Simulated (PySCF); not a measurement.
Level of theory: TPSSh-D3(BJ)/def2-TZVP // PBE-D3(BJ)/def2-SVP run with PySCF. Gas-phase values, no solvent. 

Reference species: [Ti(Br)4] (neutral, multiplicity 1).

```yaml
mean_distance_from_the_central_atom_to_its_bonded_neighbours: 2.328 Å
LUMO: -4.26 eV
coordination_number: 4
```

Changed species: [Ti(CH3)(Br)3] (3 of 4 CH3 replaced by Br; the reference has 4 of 4 CH3 replaced by Br).

Problem. Give the shifts of the mean distance from the central atom to its bonded neighbours, LUMO and coordination number.

Solution. the mean distance from the central atom to its bonded neighbours drops by 0.066 Å, to 2.262 Å; the LUMO rises by 0.51 eV, to -3.75 eV; the coordination number is nearly the same.
